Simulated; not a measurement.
The structure below was handed to an optimiser as a first guess. [HfBr3]+ (intended: SMILES [Br][Hf+]([Br])[Br]), bond Hf1-Br2 stretched by 0.5 A.

```xyz
4

Hf    -0.2831     0.3690     0.6548
Br    -1.7859    -1.8103    -0.6858
Br     0.1377     2.0436    -1.1074
Br     1.9313    -0.6022     1.1384
```
Charge +1, spin multiplicity 1.

Q: Where does a relaxation with B3LYP (VWN5)-D3(BJ)/def2-TZVP with def2 ECPs, restricted as run take it?

A: After 6 energy evaluations the energy has fallen by 31.7 kcal/mol and the intended bonds are there. The end point (C3v): minimum.

Final geometry:
```xyz
4

Hf    -0.2925     0.2061     0.4762
Br    -1.5951    -1.5588    -0.5539
Br     0.0304     2.0163    -1.1022
Br     1.8572    -0.6635     1.1799
```

Spin–orbit coupling is left out, which matters for heavy atoms. Bonds are judged by distance (1.2 times the sum of covalent radii, 1.32 for bridging hydrogen, 1.5 where pieces are held stiffly; atoms across a flat four-ring of two O, N, S or halogen bridges, and doubly bridged s-block atoms, are not joined).
